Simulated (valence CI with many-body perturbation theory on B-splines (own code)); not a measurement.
## Valence orbitals of Sg⁹⁹⁺

Computed by configuration interaction combined with many-body perturbation theory (CI+MBPT): five valence electrons over a frozen Dirac-Fock core [He], radial functions for each j: 9 s, 9 p, 8 d, 6 f, 3 g, 1 h, with the one-electron correlation potential Σ1 (screened to all orders), the two-electron term Σ2, the three-electron term Σ3, Breit, model QED; selected single and double excitations, second order for the rest (own B-spline code, finite nucleus).

No measured spectrum was set against this ion. As an estimate, large intervals hold to a few tenths of a per cent, small ones and those within an open d or f shell to about a per cent. Among the levels kept, up to 1500 cm⁻¹ of a level comes from second order outside the variational space, and about a tenth of that is noise between levels of different J, which matters for small intervals.

These are the spectroscopic orbitals of the CI (the correlating ones are not listed), shaped by the core and the other valence electrons. h is the expectation value of the core's Dirac-Fock operator, without the valence repulsion; Σ1 is computed up to l = 3 at one energy for each symmetry, that of its lowest orbital but kept below the first core excitation, so for empty shells it is not the orbital's own correlation shift; Breit and QED include the response of the core.

```csv
Orbital,h (hartree),Σ1 (cm⁻¹),Breit (cm⁻¹),QED (cm⁻¹),⟨r⟩ (bohr)
2s1/2,-1739.4,-2363,472024,680525,0.04372
3s1/2,-731.32,-646,124611,189773,0.1071
4s1/2,-395.28,-256,47308,75559,0.2008
5s1/2,-246.15,-126,23065,37183,0.3244
2p1/2,-1727.3,-8873,983202,141864,0.03435
3p1/2,-728.15,-2166,242344,29807,0.09828
4p1/2,-394.03,-837,88299,11306,0.1924
5p1/2,-245.54,-407,42668,5469,0.3164
2p3/2,-1406.7,-2406,189933,125441,0.04597
3p3/2,-632.6,-622,57404,33455,0.1154
4p3/2,-354.5,-249,36062,13524,0.2154
5p3/2,-225.67,-124,18238,6766,0.3453
3d3/2,-631.53,-250,6814,2245,0.09652
4d3/2,-354.05,-114,3830,1710,0.1969
5d3/2,-225.44,-60.3,1720,1026,0.3272
3d5/2,-610.22,-168,1914,9785,0.1016
4d5/2,-344.94,-75.4,1094,4756,0.2031
5d5/2,-220.77,-39.6,531,2564,0.3348
4f5/2,-344.81,-16.1,35.8,-958,0.1739
5f5/2,-220.71,-9.4,30.0,-440,0.3058
4f7/2,-340.59,-13.8,11.0,992,0.1772
5f7/2,-218.53,-7.9,9.3,557,0.3096
5g7/2,-218.52,,0.1,-331,0.2698
5g9/2,-217.25,,0.0,265,0.2723
```

Among the shells of the start configuration 2s2 2p3, Σ1 is largest in size for 2p1/2, where it is 0.0023 % of h.

Lowest root of each symmetry, sizes in configuration state functions:

```
  J  Parity  Roots  Reference  Variational  Second order  Change by selected CI (cm⁻¹)  Change by second order (cm⁻¹)
1/2    even     13         56        39993         92056                        -77905                            -65
3/2    even     16         77        39996        225125                        -80309                           -623
5/2    even     13         67        40000        291912                        -68052                           -734
7/2    even      5         35        39987        186591                        -59306                           -348
9/2    even      2         16        30885         93612                        -56070                            -16
1/2     odd     12         66        39999         97759                        -64164                            -89
3/2     odd     17        100        39995        229447                        -82102                           -284
5/2     odd     11         85        39998        292773                        -59587                           -755
7/2     odd      6         54        39980        250887                        -70731                           -205
9/2     odd      2         22        39973        182525                        -47369                            -15
```

Time and hardware: the calculation behind this took 2.8 min of wall time on one thread of Intel Xeon Platinum 8581C (Emerald Rapids). The host was shared, so the time is rough.
